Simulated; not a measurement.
Starting geometry of a relaxation: C3H8ClSi (intended: SMILES [CH2][Si](C)(C)Cl), torsions set: C3-Si2-C4-H11 = 180 deg, C4-Si2-C3-H8 = 120 deg.

```xyz
13

C     -0.5664     1.8372    -0.0743
Si     0.0408     0.1546     0.4041
C      1.6489    -0.2998    -0.5131
C     -1.3055    -1.1578     0.1176
Cl     0.4966     0.1837     2.4124
H      0.0777     2.7023    -0.0831
H     -1.5935     2.0385    -0.3329
H      1.9220     0.4658    -1.2317
H      2.4800    -0.3988     0.1780
H      1.5481    -1.2373    -1.0506
H     -2.2247    -0.9041     0.6381
H     -1.5422    -1.2528    -0.9374
H     -0.9818    -2.1317     0.4729
```
Charge 0, spin multiplicity 2.

The numbers are results of B3LYP (VWN5)/def2-TZVP, unrestricted as run, not measurements.

After 24 energy evaluations the energy has fallen by 0.108 eV and the intended bonds are there. The end point (Cs): minimum. The set torsions now read 178, 62°.

Final geometry:
Distances (Å): C1–Si2 1.842, C1–H6 1.085, C1–H7 1.085, Si2–C3 1.869, Si2–C4 1.869, Si2–Cl5 2.103, C3–H8 1.093, C3–H9 1.092, C3–H10 1.092, C4–H11 1.092, C4–H12 1.093, C4–H13 1.092; angles (°): Si2–C1–H6 122.7, Si2–C1–H7 122.7, H6–C1–H7 114.4, C1–Si2–C3 111.2, C1–Si2–C4 111.2, C1–Si2–Cl5 107.5, C3–Si2–C4 112.6, C3–Si2–Cl5 107.0, C4–Si2–Cl5 107.0, Si2–C3–H8 110.6, Si2–C3–H9 111.0, Si2–C3–H10 110.9, H8–C3–H9 108.1, H8–C3–H10 108.2, H9–C3–H10 107.9, Si2–C4–H11 111.0, Si2–C4–H12 110.6, Si2–C4–H13 110.9, H11–C4–H12 108.1, H11–C4–H13 107.9, H12–C4–H13 108.2.

At the end point <S²> = 0.75. Bonds are judged by distance (1.2 times the sum of covalent radii, 1.32 for bridging hydrogen, 1.5 where pieces are held stiffly; atoms across a flat four-ring of two O, N, S or halogen bridges, and doubly bridged s-block atoms, are not joined).
